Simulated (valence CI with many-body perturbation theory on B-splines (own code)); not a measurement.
## E1 line list for Db LXXIII

Method: relativistic CI+MBPT: five valence electrons over a frozen Dirac-Fock core [Ar] 3d10, a basis of 9 s, 9 p, 8 d, 6 f, 3 g, 1 h functions for each j, with the one-electron correlation potential Σ1, the two-electron term Σ2, the three-electron term Σ3, Breit, model QED; selected CI, second order for the rest (own B-spline code, finite nucleus).

No measured spectrum was set against this ion. As an estimate, large intervals hold to a few tenths of a per cent, small ones and those within an open d or f shell to about a per cent. Among the levels kept, up to 560 cm⁻¹ of a level comes from second order outside the variational space, and about a tenth of that is noise between levels of different J, which matters for small intervals.

Lines 1 to 50 of 224 in falling wavelength, among levels below 1362.8 eV, chosen from the strongest by gf and those to the six lowest levels. Wavelengths and rates use the calculated energies. Electric multipoles are in the length gauge, E1 and E2 with the static RPA response of the core. Weak lines are less certain than strong ones. Lines between different terms over intervals too small for the method are left out, as are lines whose strength nearly cancels.

Levels are named by their leading jj configuration (3d3/2^4 stands for four electrons in 3d with j = 3/2), which in mixed levels can hold well under half, so a name can repeat and another be missing. Letters in brackets count levels of one name in rising energy.

| λ vac (nm) | Upper | Lower | A (s⁻¹) | log gf | Branch % |
| --- | --- | --- | --- | --- | --- |
| 8.122 | (4s 4p1/2^2 4p3/2 4d3/2) J=5/2 [a] | (4s^2 4p1/2 4p3/2 4d3/2) J=3/2 [b] | 9.14e+09 | -1.27 | 5.2 |
| 7.469 | (4s 4p1/2^2 4p3/2 4d3/2) J=7/2 | (4s^2 4p1/2 4p3/2 4d3/2) J=5/2 [b] | 2.43e+10 | -0.79 | 13.6 |
| 7.054 | (4s 4p1/2^2 4p3/2 4d3/2) J=3/2 [b] | (4s^2 4p1/2 4p3/2 4d3/2) J=1/2 [b] | 9.50e+09 | -1.55 | 0.1 |
| 7.011 | (4s 4p1/2^2 4p3/2 4d3/2) J=3/2 [b] | (4s^2 4p1/2 4p3/2 4d3/2) J=3/2 [b] | 2.15e+10 | -1.20 | 0.3 |
| 6.944 | (4s 4p1/2^2 4p3/2 4d5/2) J=9/2 | (4s^2 4p1/2 4p3/2 4d5/2) J=9/2 | 2.67e+10 | -0.71 | 35.5 |
| 6.927 | (4s 4p1/2^2 4p3/2 4d5/2) J=7/2 [a] | (4s^2 4p1/2 4p3/2 4d5/2) J=7/2 [b] | 1.65e+10 | -1.02 | 0.8 |
| 6.833 | (4s 4p1/2^2 4p3/2 4d3/2) J=5/2 [a] | (4s^2 4p1/2 4p3/2 4d3/2) J=7/2 | 7.86e+09 | -1.48 | 4.5 |
| 6.809 | (4s 4p1/2^2 4p3/2 4d5/2) J=7/2 [a] | (4s^2 4p1/2 4p3/2 4d5/2) J=5/2 [b] | 2.30e+10 | -0.89 | 1.1 |
| 6.751 | (4s 4p1/2^2 4p3/2^2) J=5/2 | (4s^2 4p1/2 4p3/2^2) J=5/2 | 3.01e+10 | -0.91 | 1.1 |
| 6.720 | (4s 4p1/2^2 4p3/2 4d3/2) J=1/2 [b] | (4s^2 4p1/2 4p3/2 4d3/2) J=1/2 [b] | 2.98e+10 | -1.39 | 0.3 |
| 6.587 | (4s 4p1/2^2 4p3/2 4d5/2) J=9/2 | (4s^2 4p1/2 4p3/2 4d5/2) J=7/2 [a] | 4.82e+10 | -0.50 | 64.1 |
| 6.577 | (4s 4p1/2^2 4p3/2 4d3/2) J=5/2 [b] | (4s^2 4p1/2 4p3/2 4d3/2) J=5/2 [b] | 2.27e+10 | -1.05 | 0.2 |
| 6.567 | (4s 4p1/2^2 4p3/2 4d3/2) J=5/2 [a] | (4s^2 4p1/2 4p3/2 4d3/2) J=3/2 [a] | 1.19e+10 | -1.34 | 6.7 |
| 6.559 | (4s 4p1/2^2 4p3/2 4d5/2) J=5/2 [a] | (4s^2 4p1/2 4p3/2 4d5/2) J=5/2 [a] | 3.76e+10 | -0.84 | 1.3 |
| 6.543 | (4s 4p1/2^2 4p3/2 4d5/2) J=7/2 [b] | (4s^2 4p1/2 4p3/2 4d5/2) J=7/2 [b] | 1.38e+10 | -1.15 | 0.1 |
| 6.537 | (4s 4p1/2^2 4p3/2 4d3/2) J=3/2 [a] | (4s^2 4p1/2 4p3/2 4d3/2) J=3/2 [a] | 2.89e+10 | -1.13 | 4.8 |
| 6.515 | (4s 4p1/2^2 4p3/2 4d3/2) J=1/2 [a] | (4s^2 4p1/2 4p3/2 4d3/2) J=1/2 [a] | 4.47e+10 | -1.25 | 34.4 |
| 6.514 | (4s 4p1/2^2 4p3/2 4d3/2) J=1/2 [a] | (4s^2 4p1/2 4p3/2 4d3/2) J=3/2 [a] | 2.02e+10 | -1.59 | 15.5 |
| 6.508 | (4s 4p1/2^2 4p3/2 4d3/2) J=5/2 [a] | (4s^2 4p1/2 4p3/2 4d3/2) J=5/2 [a] | 3.76e+10 | -0.84 | 21.3 |
| 6.505 | (4s 4p1/2^2 4p3/2 4d3/2) J=7/2 | (4s^2 4p1/2 4p3/2 4d3/2) J=7/2 | 3.91e+10 | -0.70 | 21.9 |
| 6.479 | (4s 4p1/2^2 4p3/2 4d3/2) J=3/2 [a] | (4s^2 4p1/2 4p3/2 4d3/2) J=5/2 [a] | 3.17e+10 | -1.10 | 5.3 |
| 6.474 | (4s 4p1/2^2 4p3/2^2) J=5/2 | (4s^2 4p1/2 4p3/2^2) J=3/2 | 4.28e+10 | -0.79 | 1.6 |
| 6.451 | (4s 4p1/2^2 4p3/2 4d5/2) J=5/2 [a] | (4s^2 4p1/2 4p3/2 4d5/2) J=3/2 [a] | 4.79e+10 | -0.75 | 1.7 |
| 6.438 | (4s 4p1/2^2 4p3/2 4d5/2) J=7/2 [b] | (4s^2 4p1/2 4p3/2 4d5/2) J=5/2 [b] | 2.24e+10 | -0.95 | 0.2 |
| 6.376 | (4s 4p1/2^2 4p3/2 4d5/2) J=1/2 | (4s^2 4p1/2 4p3/2 4d5/2) J=3/2 [b] | 8.05e+10 | -1.01 | 4.3 |
| 6.324 | (4s 4p1/2^2 4p3/2 4d5/2) J=3/2 [b] | (4s^2 4p1/2 4p3/2 4d5/2) J=1/2 | 4.16e+10 | -1.00 | 0.5 |
| 6.293 | (4s 4p1/2^2 4p3/2^2) J=1/2 | (4s^2 4p1/2 4p3/2^2) J=1/2 | 9.64e+10 | -0.94 | 1.5 |
| 6.263 | (4s 4p1/2^2 4p3/2 4d5/2) J=3/2 [b] | (4s^2 4p1/2 4p3/2 4d5/2) J=3/2 [b] | 5.62e+10 | -0.88 | 0.6 |
| 6.241 | (4s 4p1/2^2 4p3/2^2) J=3/2 | (4s^2 4p1/2 4p3/2^2) J=1/2 | 1.18e+08 | -3.56 | 0.0 |
| 6.219 | (4s 4p1/2^2 4p3/2 4d5/2) J=3/2 [a] | (4s^2 4p1/2 4p3/2 4d5/2) J=5/2 [a] | 7.15e+10 | -0.78 | 2.3 |
| 6.210 | (4s 4p1/2^2 4p3/2 4d3/2) J=7/2 | (4s^2 4p1/2 4p3/2 4d3/2) J=5/2 [a] | 8.53e+09 | -1.40 | 4.8 |
| 6.134 | (4s 4p1/2^2 4p3/2 4d5/2) J=7/2 [a] | (4s^2 4p1/2 4p3/2 4d5/2) J=9/2 | 3.22e+10 | -0.84 | 1.5 |
| 6.121 | (4s 4p1/2^2 4p3/2 4d5/2) J=3/2 [a] | (4s^2 4p1/2 4p3/2 4d5/2) J=3/2 [a] | 1.96e+10 | -1.36 | 0.6 |
| 6.012 | (4s 4p1/2^2 4p3/2 4d5/2) J=5/2 [b] | (4s^2 4p1/2 4p3/2 4d5/2) J=7/2 [b] | 9.73e+10 | -0.50 | 1.1 |
| 5.923 | (4s 4p1/2^2 4p3/2 4d5/2) J=5/2 [b] | (4s^2 4p1/2 4p3/2 4d5/2) J=5/2 [b] | 3.45e+10 | -0.96 | 0.4 |
| 5.889 | (4s 4p1/2^2 4p3/2^2) J=3/2 | (4s^2 4p1/2 4p3/2^2) J=5/2 | 1.10e+11 | -0.64 | 0.9 |
| 5.854 | (4s 4p1/2^2 4p3/2 4d5/2) J=7/2 [a] | (4s^2 4p1/2 4p3/2 4d5/2) J=7/2 [a] | 1.51e+10 | -1.21 | 0.7 |
| 5.831 | (4s 4p1/2^2 4p3/2 4d5/2) J=7/2 [b] | (4s^2 4p1/2 4p3/2 4d5/2) J=9/2 | 7.12e+10 | -0.54 | 0.8 |
| 5.822 | (4s 4p1/2^2 4p3/2 4d3/2) J=3/2 [b] | (4s^2 4p1/2 4p3/2 4d3/2) J=1/2 [a] | 1.81e+10 | -1.43 | 0.3 |
| 5.818 | (4s 4p1/2^2 4p3/2 4d3/2) J=5/2 [b] | (4s^2 4p1/2 4p3/2 4d3/2) J=7/2 | 1.06e+11 | -0.49 | 0.8 |
| 5.775 | (4s 4p1/2^2 4p3/2 4d3/2) J=3/2 [b] | (4s^2 4p1/2 4p3/2 4d3/2) J=5/2 [a] | 5.85e+10 | -0.93 | 0.9 |
| 5.721 | (4s 4p1/2^2 4p3/2^2) J=1/2 | (4s^2 4p1/2 4p3/2^2) J=3/2 | 6.71e+08 | -3.18 | 0.0 |
| 5.677 | (4s 4p1/2^2 4p3/2^2) J=3/2 | (4s^2 4p1/2 4p3/2^2) J=3/2 | 3.73e+10 | -1.14 | 0.3 |
| 5.638 | (4s 4p1/2^2 4p3/2 4d5/2) J=3/2 [b] | (4s^2 4p1/2 4p3/2 4d5/2) J=5/2 [a] | 2.19e+10 | -1.38 | 0.2 |
| 5.624 | (4s 4p1/2^2 4p3/2 4d3/2) J=5/2 [b] | (4s^2 4p1/2 4p3/2 4d3/2) J=3/2 [a] | 9.75e+09 | -1.56 | 0.1 |
| 5.592 | (4s 4p1/2^2 4p3/2 4d3/2) J=1/2 [b] | (4s^2 4p1/2 4p3/2 4d3/2) J=3/2 [a] | 8.52e+10 | -1.10 | 0.8 |
| 5.577 | (4s 4p1/2^2 4p3/2 4d5/2) J=7/2 [b] | (4s^2 4p1/2 4p3/2 4d5/2) J=7/2 [a] | 3.36e+10 | -0.90 | 0.4 |
| 5.343 | (4s^2 4p1/2 4p3/2^2) J=3/2 | (4s^2 4p1/2^2 4d5/2) J=5/2 | 5.89e+06 | -5.00 | 0.3 |
| 5.168 | (4s^2 4p1/2 4p3/2^2) J=5/2 | (4s^2 4p1/2^2 4d5/2) J=5/2 | 5.87e+06 | -4.85 | 0.2 |
| 5.156 | (4s 4p1/2^2 4p3/2 4d3/2) J=5/2 [a] | (4s 4p1/2^2 4p3/2^2) J=3/2 | 1.84e+10 | -1.36 | 10.4 |

Task: How does gf follow from A for the line at 5.822 nm?

Result: gf = 1.4992 × (2J+1)_upper × A / σ², with σ = 1717653 cm⁻¹ and 2J+1 = 4: gf = 0.0367.

Cost: the run behind this needed 3.8 min on one thread of Intel Xeon Platinum 8488C (Sapphire Rapids). The host was shared with other jobs, which can slow a run.
